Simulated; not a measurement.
Reactions of FGeH5OSi (`[OH][GeH]([F])[SiH3]`).

Isolated molecules relaxed with PBE0-D4/def2-TZVP; ΔE leaves out vibrations. CCSD(T)/CBS adds triple-zeta CCSD(T) − MP2 to the extrapolated MP2 energy (def2 sets, frozen cores). This one scheme is used for every species. Functionals use def2-TZVPP. For Br, Ge outer-core shells are correlated without core-valence functions, which leaves a few kJ/mol of doubt a bond. Scalar relativity is left out up to krypton. One conformer a species, not always the lowest.

```
                                                                                   reaction  MP2/CBS(def2) (kcal/mol)  B2PLYP (kcal/mol)  CCSD(T)/CBS(def2) (kcal/mol)
                                 `[OH][GeH]([F])[SiH3]` + H₂S → `[OH][GeH]([F])[SH]` + SiH₄                     -11.5              -10.6                          -9.9
`[OH][GeH]([F])[SiH3]` + `[OH][GeH]([F])[SH]` → `[OH][GeH]([F])[S][SiH3]` + `[OH][GeH2][F]`                     -13.9              -10.8                         -11.7
                                              `[OH][GeH]([F])[SiH3]` → `[OH][Ge][F]` + SiH₄                      10.2                6.1                           9.3
                                            `[OH][GeH]([F])[SiH3]` → `[F][GeH]` + `O[SiH3]`                      22.3               18.0                          20.5
                      `[OH][GeH]([F])[SiH3]` + `[SiH3]S` → `[OH][GeH]([F])[S][SiH3]` + SiH₄                     -13.9              -11.5                         -12.0
                               `[OH][GeH]([F])[SiH3]` + H₂S → `[OH][GeH]([SiH3])[SH]` + H–F                       0.8                5.3                           2.3
                     `[OH][GeH]([F])[SiH3]` + `O[Si]Br` → `[SiH3]O[Si]Br` + `[OH][GeH2][F]`                     -21.7              -20.5                         -20.2
                     `[OH][GeH]([F])[SiH3]` + `C=C(F)S` → `C=C(F)S[SiH3]` + `[OH][GeH2][F]`                     -13.0              -10.7                         -11.0
                         `[OH][GeH]([F])[SiH3]` + `[AlH3]` → `[F][GeH]([AlH2])[SiH3]` + H₂O                       3.4                4.7                           2.4
                               `[OH][GeH]([F])[SiH3]` + CH₃OH → `C[O][GeH]([OH])[F]` + SiH₄                     -10.4              -10.2                          -9.4
```

Largest T1 diagnostic: 0.015, for `[OH][Ge][F]`.

Wall-clock times of runs on species here (2 to 10 atoms): PBE0-D4/def2-TZVPP single point (21 runs), 0.15 to 9.6 s each on 2 to 4 threads; CCSD(T)/def2-TZVPP single point (21 runs), 0.25 s to 5.7 min each on 2 to 4 threads, plus one NVIDIA H100 GPU for 2 of the runs; PBE0-D4/def2-TZVP relaxation (21 runs), 0.6 s to 2.2 min each on 2 to 4 threads, plus one NVIDIA H100 GPU for one of the runs; PBE0-D4/def2-TZVP vibrational analysis (16 runs), 0.8 s to 2.8 min each on 2 to 4 threads. They ran on various AMD EPYC and Arm Neoverse processors (where recorded). Some hosts and some GPUs were shared with other jobs. The program was a development build.
